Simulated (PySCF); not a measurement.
**Simulated absorption spectrum**

C₅H₄O₃.
Geometry (GFN2-xTB, Å), atoms numbered from 1 in this order:
```xyz
12
C5H4O3 angstrom
C      3.2895    0.7900   -0.1592
C      2.3248    0.0920   -0.0113
C      1.1959   -0.7876    0.1771
O      1.2655   -1.9480    0.4340
O      0.0473   -0.0545    0.0090
C     -1.2195   -0.5892    0.1238
C     -2.2196    0.5013   -0.1255
O     -1.4534   -1.7259    0.3786
H      4.1307    1.4069   -0.2900
H     -3.2244    0.0997   -0.0417
H     -2.0628    0.9147   -1.1189
H     -2.0730    1.2998    0.5981
```

Method used: PySCF, TDDFT PBE0/def2-SVPD, vertical, gas phase, core orbitals frozen in the response.

Computed states:

| state | E (eV) | f |
| --- | --- | --- |
| S1 | 4.40 | 0.0003 |
| S2 | 4.97 | 0.0003 |
| S3 | 5.71 | 0.0000 |
| S4 | 6.01 | 0.107 |
| S5 | 6.31 | 0.0005 |
| S6 | 6.94 | 0.096 |

Each state is given a Gaussian of 0.25 eV full width at half maximum, with ε(max) = 2.175×10⁸ f / Δν̃ (Δν̃ the width in cm⁻¹). The width is an assumption, not a result. The curve ends short of the highest state used, and states not computed would add to its high-energy end.

Question: Give the broadened spectrum and its maxima.

Answer: 
| λ (nm) | ε (L mol⁻¹ cm⁻¹) |
| --- | --- |
| 195.7 | 172 |
| 199.6 | 2061 |
| 203.5 | 8769 |
| 207.3 | 11053 |
| 211.2 | 4685 |
| 215.1 | 739 |
| 219.0 | 51 |
| 222.9 | 3 |
| 226.8 | 0 |
| 230.7 | 0 |
| 234.5 | 0 |
| 238.4 | 4 |
| 242.3 | 14 |
| 246.2 | 31 |
| 250.1 | 36 |
| 254.0 | 25 |
| 257.9 | 11 |
| 261.7 | 3 |
| 265.6 | 2 |
| 269.5 | 5 |
| 273.4 | 13 |
| 277.3 | 24 |
| 281.2 | 31 |
| 285.1 | 28 |
| 288.9 | 19 |
| 292.8 | 10 |
| 296.7 | 4 |
| 300.6 | 1 |
| 304.5 | 0 |
| 308.4 | 0 |

Maxima: 282 nm (4.40 eV), ε about 31, made up of S1 (100%); 249 nm (4.97 eV), ε about 37, made up of S2 (100%); 206 nm (6.01 eV), ε about 12000, made up of S4 (100%) (ε in L mol⁻¹ cm⁻¹; maxima over ε = 5, shares over 10%).

Question: What would ε be at 6.01 eV, the highest of these maxima, with half the width (0.125 eV)?

Answer: About 23100 L mol⁻¹ cm⁻¹ against 11600, a factor of about 2.00; a lone state at its own centre would give exactly 2.

Question: On this curve, what absorbance would a 10⁻⁵ mol/L sample give at 266 nm over a 1 cm path?

Answer: 266 nm is 4.661 eV, where ε is about 1.9 L mol⁻¹ cm⁻¹, so A = ε c l ≈ 1.9e-05 (Beer–Lambert, with the gas-phase spectrum and the assumed width).

Question: Coming from long wavelengths, where does ε first pass 100 L mol⁻¹ cm⁻¹?

Answer: At about 218 nm (5.69 eV), 1.29 eV above S1.

One conformer stands for the species.

The TDDFT PBE0/def2-SVPD run behind this (12 atoms in its input) took 23 s of wall time on one thread of AMD EPYC 7B13, with a peak memory of 0.79 GiB. The host was shared with other jobs.
